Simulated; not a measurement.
All-electron atom: the nobelium ion No2+ in [Rn] 5f14 (the NIST ground configuration). Calculated with a radial shooting solver on a logarithmic mesh with Libxc functionals: scalar-relativistic Kohn-Sham, TASK exchange with Perdew-Wang LDA correlation, spin-polarised, spherical densities, finite nucleus; meta-GGA in the generalised Kohn-Sham scheme; Fermi nuclear charge, rms radius 5.9 fm (estimated from 0.836 A^(1/3) + 0.57 fm).

Local quantities along the radius. ELF = 1/(1 + alpha^2) is the electron localisation function; alpha = (tau - tau_W)/tau_unif compares the Pauli kinetic energy density with that of the uniform gas (summed over spins). tau is taken from the large components.

```
   r/bohr * ELF (the largest magnitude, 1, reaches the edge; | marks zero)
 0.001018 |                                                      *
 0.001368 |                                                      *
 0.001825 |                                                      *
 0.002454 |                                                      *
 0.003299 |                                                      *
   0.0044 |                                                     *
 0.005916 |                                                    *
 0.007891 |                                                *
  0.01061 |                                  *
  0.01415 |                    *
  0.01902 |                    *
  0.02537 |                                *
  0.03411 |                                        *
   0.0455 |                                  *
  0.06117 |                   *
  0.08159 |                           *
   0.1097 |                                     *
   0.1475 |                       *
   0.1967 |                     *
   0.2645 |                                      *
   0.3527 |                           *
   0.4742 |                  *
   0.6325 |                                  *
   0.8504 |                            *
    1.134 |                         *
    1.525 |                            *
    2.034 |                   *
    2.734 |   *
    3.647 *
    4.903 *
```

On this mesh the ELF has minima near r = 0.016, 0.061, 0.17, 0.41, 0.98 bohr, which separate the shells, and maxima near 0.034 (0.75), 0.11 (0.70), 0.26 (0.71), 0.63 (0.64), 1.5 (0.53).

The calculation behind this took 0.44 s (wall time) on one thread (processor not recorded).
